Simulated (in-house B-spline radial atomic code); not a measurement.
Inner levels of copernicium as electrons are removed. A shift is the extra binding of the orbital against the neutral atom ([Rn] 5f14 6d10 7s2). Computed with a B-spline radial code for spherical atoms: non-relativistic Hartree-Fock, average of the configuration, point nuclei.

For ions that NIST doesn't list, the configuration is carried over from the isoelectronic series.

This level leaves out relativity, spin-orbit splitting included, which matters for heavy ions.

```tsv
ion	configuration	shift of 4s (eV)	shift of 3p (eV)	shift of 2p (eV)	radius of 4s (bohr)	radius of 3p (bohr)	radius of 2p (bohr)	Σ<r²> (bohr²)	change of density at nucleus (bohr⁻³)
Cn37+	[Xe] 4f14 5d7	1141.89	1188	1201.83	0.2801	0.12953	0.047165	7.4938	160.62
Cn38+	[Xe] 4f14 5d6	?	?	?	?	?	?	?	?
Cn39+	[Xe] 4f14 5d5	1243.59	1297.43	1316.86	0.27968	0.12948	0.047162	6.762	265.68
Cn40+	[Xe] 4f14 5d4	?	?	?	?	?	?	?	?
Cn41+	[Xe] 4f14 5d3	1347.23	1409.3	1434.69	0.27924	0.12944	0.047158	6.0604	374.99
Cn42+	[Xe] 4f14 5d2	1399.76	1466.14	1494.66	0.27901	0.12941	0.047157	5.7203	431.24
Cn43+	[Xe] 4f14 5d1	1452.76	1523.58	1555.32	0.27877	0.12938	0.047155	5.3871	488.54
Cn44+	[Xe] 4f14	1506.24	1581.61	1616.68	0.27853	0.12936	0.047153	5.0605	546.9
Cn45+	[Kr] 4d10 4f14 5s2 5p5	1560.18	1640.06	1678.72	0.2783	0.12934	0.047151	4.749	609.31
Cn46+	[Kr] 4d10 4f14 5s2 5p4	1614.51	1698.99	1741.34	0.27807	0.12933	0.047149	4.4427	672.67
Cn47+	[Kr] 4d10 4f14 5s2 5p3	?	?	?	?	?	?	?	?
Cn48+	[Kr] 4d10 4f14 5s2 5p2	1724.32	1818.32	1868.31	0.27759	0.12929	0.047145	3.8448	802.2
```

(1) Fill in the row of Cn38+.

(2) Fill in the row of Cn40+.

(3) Fill in the row of Cn47+.

## Answers

(1) shift of 4s (eV): 1192.5; shift of 3p (eV): 1242.41; shift of 2p (eV): 1258.99; radius of 4s (bohr): 0.27989; radius of 3p (bohr): 0.12951; radius of 2p (bohr): 0.047163; Σ<r²> (bohr²): 7.124; change of density at nucleus (bohr⁻³): 212.62.

(2) shift of 4s (eV): 1295.17; shift of 3p (eV): 1353.07; shift of 2p (eV): 1375.42; radius of 4s (bohr): 0.27946; radius of 3p (bohr): 0.12946; radius of 2p (bohr): 0.04716; Σ<r²> (bohr²): 6.4075; change of density at nucleus (bohr⁻³): 319.81.

(3) shift of 4s (eV): 1669.22; shift of 3p (eV): 1758.41; shift of 2p (eV): 1804.54; radius of 4s (bohr): 0.27783; radius of 3p (bohr): 0.12931; radius of 2p (bohr): 0.047147; Σ<r²> (bohr²): 4.1413; change of density at nucleus (bohr⁻³): 736.96.

Cost: 13 timed runs behind this took 0.06 to 0.15 s of wall time each (median 0.1 s), on one thread (processor not recorded).
